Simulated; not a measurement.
Task: Neutral tennessine, 117 electrons, occupied as [Rn] 5f14 6d10 7s2 7p5 (a chosen configuration; the ground configuration is not known). Method: scalar-relativistic Kohn-Sham, OLYP, spin-unpolarised, spherical densities, point nucleus; computed with a radial shooting solver on a logarithmic mesh with Libxc functionals. Some entries of the table are withheld. Estimate them.

orbital  occ.  eigenvalue (hartree)  <r> (bohr)
1s          2             -8093.404         (1)
2s          2             -1689.657     0.03726
2p          6             -1206.082         (2)
3s          2                   (3)         (4)
3p          6                   (5)      0.1105
3d         10             -263.3490      0.1026
4s          2             -134.2054      0.2098
4p          6             -93.11998      0.2416
4d         10             -67.82485      0.2499
4f         14             -45.23517      0.2360
5s          2             -36.82930      0.4108
5p          6             -23.02804      0.4852
5d         10             -13.63935      0.5437
6s          2              -7.74772      0.8140
5f         14                   (6)      0.6245
6p          6              -3.79472       1.024
6d         10              -1.14789       1.346
7s          2              -0.92825       1.843
7p          5              -0.21738       2.848

Result: 
(1) 1s <r> (bohr): 0.008821
(2) 2p <r> (bohr): 0.03922
(3) 3s eigenvalue (hartree): -457.7589
(4) 3s <r> (bohr): 0.09828
(5) 3p eigenvalue (hartree): -329.9875
(6) 5f eigenvalue (hartree): -5.17035

The run behind this took 0.22 s on one thread (processor not recorded).
